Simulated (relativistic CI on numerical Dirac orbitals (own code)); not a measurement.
**Ac LXXX: computed level list**

These numbers are calculated, not measured: Dirac-Coulomb-Breit CI, KLI orbitals optimised for each configuration, QED by a radiative potential, unscaled Slater integrals (own radial code, finite nucleus).

Configurations in the expansion (outside the closed core 1s2): 2s2.2p6, 2s2.2p5.3s, 2s2.2p5.3p, 2s2.2p5.3d, 2s.2p6.3s, 2s.2p6.3p, 2s.2p6.3d, 2s2.2p5.4s, 2s2.2p5.4p, 2s2.2p5.4d, 2s2.2p5.4f, 2s2.2p4.3s2, 2s2.2p4.3s.3p, 2s2.2p4.3s.3d, 2s2.2p4.3p2, 2s.2p6.4s. Levels of other configurations are missing.

```
No.  Configuration  Term  J   E (eV)    %  Lifetime (s)       jj configuration (%)
  1        2s2.2p6    1S  0      0.0  100                             closed (100)
  2     2s2.2p5.3s   3P°  2  12053.0  100      4.11e-11           2p3/2^3 3s (100)
  3     2s2.2p5.3s   1P°  1  12064.3   66      2.51e-15           2p3/2^3 3s (100)
  4     2s2.2p5.3p    3P  1  12255.9   50      3.48e-12        2p3/2^3 3p1/2 (100)
  5     2s2.2p5.3p    3D  2  12256.6   50      3.39e-13        2p3/2^3 3p1/2 (100)
  6     2s2.2p5.3p    3D  3  13180.7  100      9.75e-14        2p3/2^3 3p3/2 (100)
  7     2s2.2p5.3p    1P  1  13181.7   56      9.96e-14        2p3/2^3 3p3/2 (100)
  8     2s2.2p5.3p    3P  2  13198.2   67      7.35e-14        2p3/2^3 3p3/2 (100)
  9     2s2.2p5.3p    1S  0  13273.4   64      7.66e-14        2p3/2^3 3p3/2 (100)
 10     2s2.2p5.3d   3P°  0  13383.0  100      1.38e-13        2p3/2^3 3d3/2 (100)
 11     2s2.2p5.3d   3F°  3  13393.1   54      1.34e-13        2p3/2^3 3d3/2 (100)
 12     2s2.2p5.3d   3P°  1  13395.2   61      2.94e-15         2p3/2^3 3d3/2 (99)
 13     2s2.2p5.3d   3D°  2  13405.3   54      1.30e-13        2p3/2^3 3d3/2 (100)
 14     2s2.2p5.3d   3F°  4  13592.0  100      2.25e-12        2p3/2^3 3d5/2 (100)
 15     2s2.2p5.3d   1D°  2  13602.0   48      9.53e-13        2p3/2^3 3d5/2 (100)
 16     2s2.2p5.3d   3D°  3  13614.4   71      2.10e-12        2p3/2^3 3d5/2 (100)
 17     2s2.2p5.3d   1P°  1  13649.2   62      1.63e-16         2p3/2^3 3d5/2 (99)
 18     2s2.2p5.3s   3P°  0  15374.6  100      2.49e-12     2p1/2 2p3/2^4 3s (100)
 19     2s2.2p5.3s   3P°  1  15377.9   66      9.77e-15     2p1/2 2p3/2^4 3s (100)
 20     2s2.2p5.3p    3D  1  15568.4   74      2.35e-12  2p1/2 2p3/2^4 3p1/2 (100)
 21     2s2.2p5.3p    3P  0  15636.7   64      7.06e-13  2p1/2 2p3/2^4 3p1/2 (100)
 22      2s.2p6.3s    3S  1  16028.8  100      7.10e-15                2s 3s (100)
 23      2s.2p6.3s    1S  0  16078.5  100      7.51e-15                2s 3s (100)
 24      2s.2p6.3p   3P°  1  16235.5   67      7.94e-16             2s 3p1/2 (100)
 25      2s.2p6.3p   3P°  0  16237.1  100      7.08e-15             2s 3p1/2 (100)
 26     2s2.2p5.3p    3D  2  16507.5   50      6.95e-14  2p1/2 2p3/2^4 3p3/2 (100)
 27     2s2.2p5.3p    3P  1  16509.0   50      8.51e-14  2p1/2 2p3/2^4 3p3/2 (100)
 28     2s2.2p5.3d   3F°  2  16715.5   75      1.25e-13  2p1/2 2p3/2^4 3d3/2 (100)
 29     2s2.2p5.3d   3D°  1  16742.4   50      2.58e-16  2p1/2 2p3/2^4 3d3/2 (100)
 30     2s2.2p5.3d   3P°  2  16923.4   47      5.90e-13  2p1/2 2p3/2^4 3d5/2 (100)
```

Energies count from the lowest computed level; ° marks odd parity; lifetimes are radiative, by E1, M1, E2, M2 decay to levels of this space only. Filled j subshells are mostly left out of the jj labels.

The mean weight of the leading LS term, summed over parents, in these 30 levels is 71 %, and that of the leading jj configuration (from the same eigenvectors) 100 %, so jj coupling describes them better and the LS labels are nominal.

At this charge energies of transitions that change n are usually good to better than 1 %, and those within a shell (Δn = 0) to a few per cent.

LS names give the leading component of a level, which can be under half, so a name can repeat, a term be missing and a line seem to break the LS rules.

Run time: the calculation behind this took 1.1 s (wall time) on one thread (processor not recorded).
